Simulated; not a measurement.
Fr IV, 84 electrons, occupied as [Hg] 6p4 (the NIST ground configuration).

Method: Dirac Kohn-Sham, LDA (Slater exchange, Perdew-Wang correlation), spin-unpolarised, spherical densities, finite nucleus; open shells fill j = l - 1/2 first; Fermi nuclear charge, rms radius 5.6951 fm; computed with a radial shooting solver on a logarithmic mesh with Libxc functionals.

Energy parts (eV):
| part | energy |
|---|---|
| total | -661339.86 |
| kinetic | 787072.53 |
| electron-nucleus | -1685551.96 |
| Hartree | 248549.51 |
| exchange-correlation | -11409.94 |

Orbitals (lengths in bohr, moments of r in powers of bohr):
[
 {"orbital": "1s1/2", "occ.": "2", "eigenvalue (eV)": "-101052.2", "<1/r>": "111.2", "<r^2>": "0.0003062", "<r^4>": "2.633e-07"},
 {"orbital": "2s1/2", "occ.": "2", "eigenvalue (eV)": "-18493.83", "<1/r>": "27.80", "<r^2>": "0.004551", "<r^4>": "0.00003672"},
 {"orbital": "2p1/2", "occ.": "2", "eigenvalue (eV)": "-17818.57", "<1/r>": "27.78", "<r^2>": "0.003167", "<r^4>": "0.00002129"},
 {"orbital": "2p3/2", "occ.": "4", "eigenvalue (eV)": "-14912.84", "<1/r>": "21.36", "<r^2>": "0.004339", "<r^4>": "0.00003697"},
 {"orbital": "3s1/2", "occ.": "2", "eigenvalue (eV)": "-4581.581", "<1/r>": "10.16", "<r^2>": "0.02944", "<r^4>": "0.001314"},
 {"orbital": "3p1/2", "occ.": "2", "eigenvalue (eV)": "-4271.544", "<1/r>": "10.08", "<r^2>": "0.02657", "<r^4>": "0.001124"},
 {"orbital": "3p3/2", "occ.": "4", "eigenvalue (eV)": "-3612.357", "<1/r>": "8.394", "<r^2>": "0.03279", "<r^4>": "0.001683"},
 {"orbital": "3d3/2", "occ.": "4", "eigenvalue (eV)": "-3104.597", "<1/r>": "8.299", "<r^2>": "0.02478", "<r^4>": "0.001082"},
 {"orbital": "3d5/2", "occ.": "6", "eigenvalue (eV)": "-2967.095", "<1/r>": "7.939", "<r^2>": "0.02645", "<r^4>": "0.001218"},
 {"orbital": "4s1/2", "occ.": "2", "eigenvalue (eV)": "-1128.168", "<1/r>": "4.344", "<r^2>": "0.1387", "<r^4>": "0.02767"},
 {"orbital": "4p1/2", "occ.": "2", "eigenvalue (eV)": "-990.4871", "<1/r>": "4.238", "<r^2>": "0.1393", "<r^4>": "0.02858"},
 {"orbital": "4p3/2", "occ.": "4", "eigenvalue (eV)": "-823.4592", "<1/r>": "3.652", "<r^2>": "0.1687", "<r^4>": "0.04171"},
 {"orbital": "4d3/2", "occ.": "4", "eigenvalue (eV)": "-599.4932", "<1/r>": "3.466", "<r^2>": "0.1712", "<r^4>": "0.04566"},
 {"orbital": "4d5/2", "occ.": "6", "eigenvalue (eV)": "-568.4018", "<1/r>": "3.340", "<r^2>": "0.1809", "<r^4>": "0.05087"},
 {"orbital": "4f5/2", "occ.": "6", "eigenvalue (eV)": "-275.2765", "<1/r>": "3.044", "<r^2>": "0.1839", "<r^4>": "0.06261"},
 {"orbital": "4f7/2", "occ.": "8", "eigenvalue (eV)": "-267.6500", "<1/r>": "2.996", "<r^2>": "0.1891", "<r^4>": "0.06615"},
 {"orbital": "5s1/2", "occ.": "2", "eigenvalue (eV)": "-248.1603", "<1/r>": "1.878", "<r^2>": "0.6296", "<r^4>": "0.5615"},
 {"orbital": "5p1/2", "occ.": "2", "eigenvalue (eV)": "-197.3404", "<1/r>": "1.764", "<r^2>": "0.6986", "<r^4>": "0.7060"},
 {"orbital": "5p3/2", "occ.": "4", "eigenvalue (eV)": "-161.2343", "<1/r>": "1.548", "<r^2>": "0.8533", "<r^4>": "1.056"},
 {"orbital": "5d3/2", "occ.": "4", "eigenvalue (eV)": "-87.6275", "<1/r>": "1.305", "<r^2>": "1.171", "<r^4>": "2.133"},
 {"orbital": "5d5/2", "occ.": "6", "eigenvalue (eV)": "-82.5996", "<1/r>": "1.259", "<r^2>": "1.247", "<r^4>": "2.423"},
 {"orbital": "6s1/2", "occ.": "2", "eigenvalue (eV)": "-54.3682", "<1/r>": "0.7667", "<r^2>": "3.269", "<r^4>": "15.28"},
 {"orbital": "6p1/2", "occ.": "2", "eigenvalue (eV)": "-40.8319", "<1/r>": "0.6733", "<r^2>": "4.159", "<r^4>": "25.22"},
 {"orbital": "6p3/2", "occ.": "2", "eigenvalue (eV)": "-35.2930", "<1/r>": "0.5974", "<r^2>": "5.117", "<r^4>": "37.93"}
]

The highest occupied level is 6p3/2 at -35.293 eV. The electron density at the nucleus is 4.069e+06 e/bohr^3. The density falls to 0.001 e/bohr^3 at r = 3.73 bohr.

Time and hardware: the calculation behind this took 0.22 s of wall time on one thread (processor not recorded).
